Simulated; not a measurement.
Reactions of C2H8BFSi, SMILES `CB(C)[SiH2]F`.

Gas-phase electronic energies from the program, PBE0-D4/def2-TZVP geometries. CBS: MP2 limit from def2 TZ/QZ plus the TZ coupled-cluster correction, frozen cores. This one scheme is used for every species. DFT in def2-TZVPP. def2 core potentials past Kr. For Se, Te outer-core shells are correlated without core-valence functions, which leaves a few kJ/mol of doubt a bond. Scalar relativity is left out up to krypton. One conformer a species, not always the lowest.

```json
{"reaction": "`CB(C)[SiH2]F` + HCl → `CB(C)Cl` + `F[SiH3]`", "B2PLYP (kJ/mol)": "-131", "CCSD/CBS(def2) (kJ/mol)": "-126", "r2SCAN-D4 (kJ/mol)": "-125"}
{"reaction": "`CB(C)[SiH2]F` + `N[SiH3]` → `F[SiH2]N[SiH3]` + `CBC`", "B2PLYP (kJ/mol)": "-105", "CCSD/CBS(def2) (kJ/mol)": "-105", "r2SCAN-D4 (kJ/mol)": "-97"}
{"reaction": "`CB(C)[SiH2]F` + `[SiH3]C[SeH]` → `CB(C)C[SiH3]` + `F[SiH2][SeH]`", "B2PLYP (kJ/mol)": "-156", "CCSD/CBS(def2) (kJ/mol)": "-159", "r2SCAN-D4 (kJ/mol)": "-162"}
{"reaction": "`CB(C)[SiH2]F` + H₂Te → `F[SiH2][TeH]` + `CBC`", "B2PLYP (kJ/mol)": "-82", "CCSD/CBS(def2) (kJ/mol)": "-83", "r2SCAN-D4 (kJ/mol)": "-79"}
{"reaction": "`CB(C)[SiH2]F` + `BC(=C)O` → `BC(=C)O[SiH2]F` + `CBC`", "B2PLYP (kJ/mol)": "-123", "CCSD/CBS(def2) (kJ/mol)": "-123", "r2SCAN-D4 (kJ/mol)": "-114"}
{"reaction": "`CB(C)[SiH2]F` + `C=C([SeH])CN` → `C=C([SeH])[SiH2]F` + `CB(C)CN`", "B2PLYP (kJ/mol)": "-54", "CCSD/CBS(def2) (kJ/mol)": "-55", "r2SCAN-D4 (kJ/mol)": "-52"}
{"reaction": "`CB(C)[SiH2]F` + `C#C[SiH](F)F` → `F[SiH2][SiH](F)F` + `C#CB(C)C`", "B2PLYP (kJ/mol)": "-14", "CCSD/CBS(def2) (kJ/mol)": "-10", "r2SCAN-D4 (kJ/mol)": "-15"}
{"reaction": "`CB(C)[SiH2]F` + `O[SiH](O)O` → `O[SiH](O)O[SiH2]F` + `CBC`", "B2PLYP (kJ/mol)": "-154", "CCSD/CBS(def2) (kJ/mol)": "-154", "r2SCAN-D4 (kJ/mol)": "-144"}
{"reaction": "`CB(C)[SiH2]F` + `FCCl` → `CB(C)Cl` + `FC[SiH2]F`", "B2PLYP (kJ/mol)": "-164", "CCSD/CBS(def2) (kJ/mol)": "-164", "r2SCAN-D4 (kJ/mol)": "-160"}
{"reaction": "`CB(C)[SiH2]F` + `FC(F)Cl` → `F[SiH2]C(F)Cl` + `CB(C)F`", "B2PLYP (kJ/mol)": "-207", "CCSD/CBS(def2) (kJ/mol)": "-208", "r2SCAN-D4 (kJ/mol)": "-196"}
```

Question: Give the CCSD(T)/CBS values in the same order. (Best estimate.)

Answer: The calculation gave: -126, -104, -159, -83, -120, -54, -10, -150, -163, -207 kJ/mol.

Largest T1 diagnostic: 0.013, for `C#C[SiH](F)F`.

Wall times of runs on species here (2 to 16 atoms): PBE0-D4/def2-TZVPP single point (27 runs), 0.2 to 15 s each on 2 to 4 threads; r2SCAN-D4/def2-TZVPP single point (27 runs), 0.6 to 18 s each on 2 to 4 threads; PBE0-D4/def2-TZVP relaxation (26 runs), 0.65 s to 2.2 min each on 2 to 4 threads, plus one NVIDIA H100 GPU for one of the runs; CCSD(T)/def2-TZVPP single point (27 runs), 0.25 s to 19 min each on 2 to 4 threads, plus one NVIDIA H100 GPU for one of the runs; PBE0-D4/def2-TZVP vibrational analysis (24 runs), 1.5 s to 6.5 min each on 2 to 4 threads, plus one NVIDIA H100 GPU for one of the runs. They ran on various AMD EPYC, Arm Neoverse and Intel Xeon processors (where recorded). Some hosts and some GPUs were shared with other jobs. The program was a development build.
